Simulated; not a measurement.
Calculated with an electronic-structure code (gas phase, PBE0-D4/def2-TZVP geometries, no zero-point term in ΔE). CCSD(T)/CBS adds triple-zeta CCSD(T) − MP2 to the extrapolated MP2 energy (def2 sets, frozen cores). This one scheme is used for every species.

Consider the formal exchange of groups at a C–Si bond: `N#C[Si](F)(F)Cl` + `[CH3][AlH2]` → `[CH3][AlH][C]#N` + `F[SiH](F)Cl`.

```
          species  HF/CBS(def2) energy (Eh)
`N#C[Si](F)(F)Cl`               -1040.02116
    `[CH3][AlH2]`                -282.71559
`[CH3][AlH][C]#N`                -374.51776
    `F[SiH](F)Cl`                -948.24457
```

Question: Work out ΔE.

Answer: ΔE = (-374.51776) + (-948.24457) − (-1040.02116) − (-282.71559) = -0.02558 Eh = -16.1 kcal/mol. CCSD(T)/CBS gives -14.6 kcal/mol.

Largest T1 diagnostic among the species: 0.012.

The D4 term adds +1.1 kcal/mol with B3LYP and +0.6 kcal/mol with PBE0; it sums over pairs of atoms, weighted by their polarisabilities, and B3LYP, whose exchange is more repulsive, gets the larger term. In def2-TZVPP, CCSD(T) changes the Hartree–Fock value by +1.9 kcal/mol (the triples alone add +0.3 kcal/mol) and MP2 changes it by +1.8 kcal/mol. Leaving LDA and LC-ωPBE aside and taking each functional with its dispersion term where it has one, the values, not all of them listed here, spread over 3.9 kcal/mol, from B2PLYP to B97M-V. LDA lies +1.1 kcal/mol from PBE without D4.

B3LYP here is the variant with VWN-RPA as its local correlation; programs differ in this.

Wall-clock times of runs on species here (5 to 8 atoms): PBE0-D4/def2-TZVPP single point (4 runs), 1.2 to 3.4 s each; PBE0-D4/def2-TZVP vibrational analysis (4 runs), 36 to 62 s each. They ran on 2 to 4 threads of AMD EPYC 7R13 or Arm Neoverse V2 (where recorded). Some hosts were shared with other jobs. The program was a development build.
